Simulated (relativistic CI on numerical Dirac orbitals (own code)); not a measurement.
Forbidden transitions in Cm XLI

These numbers are calculated, not measured: Dirac-Coulomb-Breit CI, orbitals from a KLI potential per configuration, model QED (radiative potential, 1s self-energy scaled to tabulated hydrogen-like ionisation energies), unscaled Slater integrals (own radial code, finite nucleus).

Configurations in the expansion (outside the closed core [Ar] 3d10): 4s²4p⁶4d¹⁰4f¹⁰, 4s²4p⁶4d⁹4f¹¹, 4s²4p⁶4d¹⁰4f⁹5s, 4s²4p⁶4d⁸4f¹², 4s²4p⁶4d¹⁰4f⁸5s², 4s²4p⁵4d¹⁰4f¹¹, 4s4p⁶4d¹⁰4f¹¹, 4s²4p⁴4d¹⁰4f¹², 4s²4p⁵4d⁹4f¹², 4p⁶4d¹⁰4f¹², 4s4p⁶4d⁹4f¹². Levels of other configurations are missing.

```tsv
λ vac (Å)	Lower	Upper	Type	A (s⁻¹)	E lower (cm⁻¹)	E upper (cm⁻¹)
512.66	4s²4p⁶4d¹⁰4f¹⁰ ⁵I8 [1]	4s²4p⁶4d¹⁰4f¹⁰ ³I7 [18]	M1	5.48e+03	0.0	195059.7
539.56	4s²4p⁶4d¹⁰4f¹⁰ ³G5 [2]	4s²4p⁶4d¹⁰4f¹⁰ ³H4 [26]	M1	2.58e+03	50006.0	235342.3
555.10	4s²4p⁶4d¹⁰4f¹⁰ ⁵I8 [1]	4s²4p⁶4d¹⁰4f¹⁰ ³L9 [16]	M1	4.98e+03	0.0	180147.0
574.54	4s²4p⁶4d¹⁰4f¹⁰ ³G5 [2]	4s²4p⁶4d¹⁰4f¹⁰ ³I5 [24]	M1	1.20e+04	50006.0	224057.7
594.60	4s²4p⁶4d¹⁰4f¹⁰ ³G5 [2]	4s²4p⁶4d¹⁰4f¹⁰ ¹I6 [23]	M1	2.18e+03	50006.0	218185.5
634.75	4s²4p⁶4d¹⁰4f¹⁰ ³H6 [4]	4s²4p⁶4d¹⁰4f¹⁰ ³I6 [27]	M1	2.04e+04	79900.6	237443.3
652.75	4s²4p⁶4d¹⁰4f¹⁰ ³G5 [2]	4s²4p⁶4d¹⁰4f¹⁰ ⁵D4 [20]	M1	1.02e+03	50006.0	203205.0
680.75	4s²4p⁶4d¹⁰4f¹⁰ ⁵I8 [1]	4s²4p⁶4d¹⁰4f¹⁰ ⁵I8 [9]	M1	3.96e+04	0.0	146896.3
688.67	4s²4p⁶4d¹⁰4f¹⁰ ³D2 [3]	4s²4p⁶4d¹⁰4f¹⁰ ³F3 [19]	M1	2.89e+03	57934.7	203142.5
693.69	4s²4p⁶4d¹⁰4f¹⁰ ³H6 [4]	4s²4p⁶4d¹⁰4f¹⁰ ³I5 [24]	M1	7.70e+02	79900.6	224057.7
706.24	4s²4p⁶4d¹⁰4f¹⁰ ³F4 [5]	4s²4p⁶4d¹⁰4f¹⁰ ³H4 [26]	M1	6.49e+02	93747.8	235342.3
719.07	4s²4p⁶4d¹⁰4f¹⁰ ³G5 [2]	4s²4p⁶4d¹⁰4f¹⁰ ⁵G5 [17]	M1	1.46e+03	50006.0	189073.8
723.15	4s²4p⁶4d¹⁰4f¹⁰ ³H6 [4]	4s²4p⁶4d¹⁰4f¹⁰ ¹I6 [23]	M1	3.05e+03	79900.6	218185.5
744.21	4s²4p⁶4d¹⁰4f¹⁰ ³F4 [5]	4s²4p⁶4d¹⁰4f¹⁰ ⁵D3 [25]	M1	5.06e+03	93747.8	228117.5
747.32	4s²4p⁶4d¹⁰4f¹⁰ ³F4 [6]	4s²4p⁶4d¹⁰4f¹⁰ ³H4 [26]	M1	7.12e+03	101531.0	235342.3
767.40	4s²4p⁶4d¹⁰4f¹⁰ ³F4 [5]	4s²4p⁶4d¹⁰4f¹⁰ ³I5 [24]	M1	2.85e+03	93747.8	224057.7
789.97	4s²4p⁶4d¹⁰4f¹⁰ ³F4 [6]	4s²4p⁶4d¹⁰4f¹⁰ ⁵D3 [25]	M1	1.86e+04	101531.0	228117.5
816.15	4s²4p⁶4d¹⁰4f¹⁰ ³F4 [6]	4s²4p⁶4d¹⁰4f¹⁰ ³I5 [24]	M1	1.63e+03	101531.0	224057.7
830.42	4s²4p⁶4d¹⁰4f¹⁰ ³D2 [3]	4s²4p⁶4d¹⁰4f¹⁰ ³F2 [15]	M1	2.96e+04	57934.7	178355.7
843.61	4s²4p⁶4d¹⁰4f¹⁰ ³G5 [2]	4s²4p⁶4d¹⁰4f¹⁰ ⁵G6 [12]	M1	9.31e+03	50006.0	168544.3
854.35	4s²4p⁶4d¹⁰4f¹⁰ ³D2 [3]	4s²4p⁶4d¹⁰4f¹⁰ ³D1 [14]	M1	3.70e+04	57934.7	174983.0
860.58	4s²4p⁶4d¹⁰4f¹⁰ ³D2 [3]	4s²4p⁶4d¹⁰4f¹⁰ ⁵F3 [13]	M1	1.78e+04	57934.7	174134.7
868.36	4s²4p⁶4d¹⁰4f¹⁰ ³H6 [4]	4s²4p⁶4d¹⁰4f¹⁰ ³I7 [18]	M1	2.21e+03	79900.6	195059.7
869.43	4s²4p⁶4d¹⁰4f¹⁰ ⁵I8 [1]	4s²4p⁶4d¹⁰4f¹⁰ ⁵I7 [7]	M1	5.44e+04	0.0	115018.2
869.73	4s²4p⁶4d¹⁰4f¹⁰ ³G5 [2]	4s²4p⁶4d¹⁰4f¹⁰ ³G4 [11]	M1	4.31e+04	50006.0	164984.8
903.26	4s²4p⁶4d¹⁰4f¹⁰ ³G5 [2]	4s²4p⁶4d¹⁰4f¹⁰ ⁵F5 [10]	M1	1.91e+04	50006.0	160716.3
913.60	4s²4p⁶4d¹⁰4f¹⁰ ³F4 [5]	4s²4p⁶4d¹⁰4f¹⁰ ⁵D4 [20]	M1	2.37e+03	93747.8	203205.0
914.12	4s²4p⁶4d¹⁰4f¹⁰ ³F4 [5]	4s²4p⁶4d¹⁰4f¹⁰ ³F3 [19]	M1	2.34e+04	93747.8	203142.5
915.98	4s²4p⁶4d¹⁰4f¹⁰ ³H6 [4]	4s²4p⁶4d¹⁰4f¹⁰ ⁵G5 [17]	M1	2.14e+04	79900.6	189073.8
969.30	4s²4p⁶4d¹⁰4f¹⁰ ⁵I7 [7]	4s²4p⁶4d¹⁰4f¹⁰ ¹I6 [23]	M1	2.68e+03	115018.2	218185.5
982.10	4s²4p⁶4d¹⁰4f¹⁰ ¹D2 [8]	4s²4p⁶4d¹⁰4f¹⁰ ³P2 [28]	M1	5.68e+03	135693.8	237516.1
983.54	4s²4p⁶4d¹⁰4f¹⁰ ³F4 [6]	4s²4p⁶4d¹⁰4f¹⁰ ⁵D4 [20]	M1	1.95e+04	101531.0	203205.0
984.14	4s²4p⁶4d¹⁰4f¹⁰ ³F4 [6]	4s²4p⁶4d¹⁰4f¹⁰ ³F3 [19]	M1	9.75e+03	101531.0	203142.5
1049.0	4s²4p⁶4d¹⁰4f¹⁰ ³F4 [5]	4s²4p⁶4d¹⁰4f¹⁰ ⁵G5 [17]	M1	5.47e+03	93747.8	189073.8
1082.0	4s²4p⁶4d¹⁰4f¹⁰ ¹D2 [8]	4s²4p⁶4d¹⁰4f¹⁰ ⁵D3 [25]	M1	5.50e+03	135693.8	228117.5
1128.1	4s²4p⁶4d¹⁰4f¹⁰ ³H6 [4]	4s²4p⁶4d¹⁰4f¹⁰ ⁵G6 [12]	M1	5.44e+03	79900.6	168544.3
1142.3	4s²4p⁶4d¹⁰4f¹⁰ ³F4 [6]	4s²4p⁶4d¹⁰4f¹⁰ ⁵G5 [17]	M1	3.56e+03	101531.0	189073.8
1237.4	4s²4p⁶4d¹⁰4f¹⁰ ³H6 [4]	4s²4p⁶4d¹⁰4f¹⁰ ⁵F5 [10]	M1	9.04e+03	79900.6	160716.3
1244.0	4s²4p⁶4d¹⁰4f¹⁰ ³F4 [5]	4s²4p⁶4d¹⁰4f¹⁰ ⁵F3 [13]	M1	7.72e+03	93747.8	174134.7
1249.4	4s²4p⁶4d¹⁰4f¹⁰ ⁵I7 [7]	4s²4p⁶4d¹⁰4f¹⁰ ³I7 [18]	M1	1.50e+03	115018.2	195059.7
1403.8	4s²4p⁶4d¹⁰4f¹⁰ ³F4 [5]	4s²4p⁶4d¹⁰4f¹⁰ ³G4 [11]	M1	2.07e+03	93747.8	164984.8
1493.2	4s²4p⁶4d¹⁰4f¹⁰ ³F4 [5]	4s²4p⁶4d¹⁰4f¹⁰ ⁵F5 [10]	M1	1.63e+03	93747.8	160716.3
1868.2	4s²4p⁶4d¹⁰4f¹⁰ ⁵I7 [7]	4s²4p⁶4d¹⁰4f¹⁰ ⁵G6 [12]	M1	3.04e+03	115018.2	168544.3
2076.3	4s²4p⁶4d¹⁰4f¹⁰ ⁵I8 [9]	4s²4p⁶4d¹⁰4f¹⁰ ³I7 [18]	M1	8.59e+02	146896.3	195059.7
2353.6	4s²4p⁶4d¹⁰4f¹⁰ ⁵F5 [10]	4s²4p⁶4d¹⁰4f¹⁰ ⁵D4 [20]	M1	9.62e+02	160716.3	203205.0
```

Terms are leading LS components. Brackets give the number of a level in order of energy, since labels repeat. The list gives strong lines, with weight on those to low levels, among the lowest 200 of 2989 levels, so that lines to higher ones, which can be the strongest, are missing. Levels whose partners in the same complex of configurations lie outside the list can be far off, and so can their lines. Rates are taken at the computed energies, electric ones in the length gauge.

At this charge energies of transitions that change n are usually good to better than 1 %, and those within a shell (Δn = 0) to a few per cent. Terms inside the open d or f shell come out 10 to 20 % too wide with unscaled integrals.

LS names give the leading component of a level, which can be under half, so a name can repeat, a term be missing and a line seem to break the LS rules.

Timing: the run behind this took 1.2 s of wall time on one thread (processor not recorded).
